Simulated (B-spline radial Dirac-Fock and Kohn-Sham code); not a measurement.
Form factor and incoherent scattering function of As²⁰⁺

System: arsenic as As²⁰⁺, [Ne] 3s2 3p1.

Method: configuration-average Dirac-Fock orbitals. Computed with a radial atomic solver. f₀ is the Fourier transform of the spherical electron density, S the Waller-Hartree incoherent function, and s = sin θ/λ. The electron scattering factor follows from the Mott-Bethe formula f_e = 0.023934 Å⁻¹·(Z − f₀)/s².

```tsv
s (Å⁻¹)	f₀	S	f_e (Å)
0	13.000	0.000	–
0.04	12.986	0.020	299.382
0.05	12.978	0.032	191.679
0.06	12.969	0.046	133.174
0.08	12.945	0.081	75.001
0.09	12.930	0.102	59.303
0.11	12.896	0.152	39.766
0.14	12.832	0.243	24.627
0.17	12.754	0.354	16.767
0.21	12.629	0.530	11.056
0.25	12.481	0.732	7.858
0.31	12.221	1.077	5.175
0.38	11.868	1.522	3.503
0.46	11.414	2.055	2.442
0.57	10.736	2.780	1.640
0.69	9.975	3.504	1.158
0.85	9.000	4.331	0.795
1.04	7.978	5.148	0.554
1.27	6.963	6.014	0.386
1.55	5.971	6.978	0.269
1.9	4.926	8.054	0.186
2.33	3.819	9.142	0.129
2.85	2.776	10.110	0.089
```

f₀ starts at the number of electrons, 13, and has fallen to half at s ≈ 1.40 Å⁻¹. The sum of ⟨r²⟩ over the electrons is 1.178 bohr². For an ion f_e diverges as s goes to zero, because of the net charge.
